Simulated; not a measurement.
Reaction (cleavage of the Si–B bond): `CB(Cl)B[SiH3]` + `C[SiH2][AlH][OH]` → `C[SiH2][AlH][O][SiH3]` + `BB(C)Cl`

Program: an electronic-structure code. Geometries: PBE0-D4/def2-TZVP. ΔE: electronic, gas phase. CCSD(T)/CBS adds triple-zeta CCSD(T) − MP2 to the extrapolated MP2 energy (def2 sets, frozen cores). DFT in def2-TZVPP. B3LYP here is the variant with VWN-RPA as its local correlation; programs differ in this. Each species was taken in one conformer, which may not be the lowest.

```tsv
level	ΔE (kJ/mol)	difference from CCSD(T)/CBS
PBE-D4	-86.1	26.2
r2SCAN-D4	-104.4	7.9
ωB97X-V	-111.5	0.8
PBE	-85.8	26.5
r2SCAN	-104.2	8.1
B3LYP	-112.5	-0.2
SCS-MP2/def2-TZVPP	-124.4	-12.1
SCS-MP2/def2-QZVPP	-125.1	-12.8
HF/CBS(def2)	-146.6	-34.3
MP2/CBS(def2)	-118.8	-6.5
CCSD(T)/CBS	-112.3	0
```

Largest T1 diagnostic among the species: 0.013.

From PBE to PBE0 (25 % exact exchange), in def2-TZVPP and without D4, ΔE moves by −10.8 kJ/mol. In def2-TZVPP, CCSD(T) changes the Hartree–Fock value by +31.5 kJ/mol (the triples alone add +4.3 kJ/mol) and MP2 changes it by +25.0 kJ/mol.

CCSD(T)/CBS has its own doubt, a few kJ/mol and more with outer-core shells, so smaller differences from it don't rank the levels.

Wall times of runs on species here (9 to 14 atoms): PBE-D4/def2-TZVPP single point (4 runs), 2 to 2.9 s each; CCSD(T)/def2-TZVPP single point (4 runs), 74 s to 7.1 min each. They ran on 2 to 4 threads of Arm Neoverse V1 or Intel Xeon Platinum 8488C. The hosts were shared, and the program was a development build.
